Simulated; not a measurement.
Species: the dubnium ion Db+. Configuration: [Rn] 5f14 6d2 7s2 (the NIST ground configuration).

Method: scalar-relativistic Kohn-Sham, LDA (Slater exchange, Perdew-Wang correlation), spin-polarised, spherical densities, point nucleus; open shells are filled with parallel spins first (spin-orbit coupling, left out, can overturn this in heavy ions); computed with a radial shooting solver on a logarithmic mesh with Libxc functionals.

Energy parts (Ry):
| part | energy |
|---|---|
| total | -79000.8088 |
| kinetic | 100363.4624 |
| electron-nucleus | -206834.6280 |
| Hartree | 28641.0701 |
| exchange-correlation | -1170.7133 |

Orbitals (lengths in bohr, moments of r in powers of bohr; <r^-3> diverges for s and p1/2; r(90%) holds 90 % of the orbital's charge):
\begin{tabular}{lrrrrrr}
orbital & occ. & eigenvalue (Ry) & <r^-3> & <r^2> & <r> & r(90%) \\ \hline
1s down & 1 & -11926.40 & - & 0.0001743 & 0.01100 & 0.0208 \\
1s up & 1 & -11926.40 & - & 0.0001743 & 0.01100 & 0.0208 \\
2s up & 1 & -2354.393 & - & 0.002560 & 0.04620 & 0.0728 \\
2s down & 1 & -2354.391 & - & 0.002560 & 0.04620 & 0.0728 \\
2p up & 3 & -1837.666 & 85480 & 0.002516 & 0.04522 & 0.0743 \\
2p down & 3 & -1837.663 & 85480 & 0.002516 & 0.04522 & 0.0743 \\
3s up & 1 & -619.0719 & - & 0.01653 & 0.1200 & 0.177 \\
3s down & 1 & -619.0710 & - & 0.01653 & 0.1200 & 0.177 \\
3p up & 3 & -479.9679 & 21880 & 0.01902 & 0.1279 & 0.192 \\
3p down & 3 & -479.9669 & 21880 & 0.01902 & 0.1279 & 0.192 \\
3d up & 5 & -385.2366 & 2101 & 0.01607 & 0.1173 & 0.181 \\
3d down & 5 & -385.2349 & 2101 & 0.01607 & 0.1173 & 0.181 \\
4s up & 1 & -170.1752 & - & 0.07442 & 0.2568 & 0.367 \\
4s down & 1 & -170.1731 & - & 0.07442 & 0.2568 & 0.367 \\
4p up & 3 & -125.1131 & 6159 & 0.09139 & 0.2837 & 0.409 \\
4p down & 3 & -125.1110 & 6159 & 0.09139 & 0.2837 & 0.409 \\
4d up & 5 & -89.03538 & 552.2 & 0.09854 & 0.2929 & 0.431 \\
4d down & 5 & -89.03299 & 552.3 & 0.09854 & 0.2929 & 0.431 \\
4f up & 7 & -53.72561 & 128.8 & 0.09112 & 0.2807 & 0.429 \\
4f down & 7 & -53.72342 & 128.8 & 0.09112 & 0.2806 & 0.429 \\
5s up & 1 & -41.35375 & - & 0.2953 & 0.5139 & 0.723 \\
5s down & 1 & -41.34920 & - & 0.2953 & 0.5139 & 0.723 \\
5p up & 3 & -26.64591 & 1670 & 0.3899 & 0.5893 & 0.836 \\
5p down & 3 & -26.64175 & 1670 & 0.3898 & 0.5893 & 0.836 \\
5d up & 5 & -13.95408 & 127.9 & 0.5168 & 0.6748 & 0.977 \\
5d down & 5 & -13.94923 & 127.9 & 0.5165 & 0.6746 & 0.977 \\
6s up & 1 & -6.88457 & - & 1.369 & 1.107 & 1.57 \\
6s down & 1 & -6.85586 & - & 1.362 & 1.105 & 1.57 \\
6p up & 3 & -3.39158 & 267.8 & 2.239 & 1.411 & 2.04 \\
6p down & 3 & -3.33695 & 271.6 & 2.220 & 1.405 & 2.03 \\
5f up & 7 & -2.38259 & 18.01 & 0.9697 & 0.9006 & 1.40 \\
5f down & 7 & -2.36652 & 18.12 & 0.9596 & 0.8967 & 1.40 \\
7s up & 1 & -1.03455 & - & 9.148 & 2.858 & 4.12 \\
7s down & 1 & -0.96892 & - & 9.504 & 2.910 & 4.21 \\
6d up & 2 & -0.83304 & 8.852 & 6.000 & 2.268 & 3.48 \\
6d down & 0 & -0.75884 & 8.782 & 6.219 & 2.300 & 3.57 \\
\end{tabular}

The highest occupied level is 6d up at -11.334 eV. For comparison, the ionisation energy in NIST's Atomic Spectra Database is 14 eV (theoretical). In exact Kohn-Sham theory the highest level is minus the ionisation energy, but local and semilocal functionals leave it too shallow, through self-interaction and a potential that decays too fast; potentials with the right tail come closer. Summed over all electrons, <r^2> = 71.65 bohr^2, which gives a Langevin (diamagnetic) susceptibility term of -56.7 x 10^-6 cm^3/mol.

The run behind this took 0.51 s of wall time on one thread (processor not recorded).
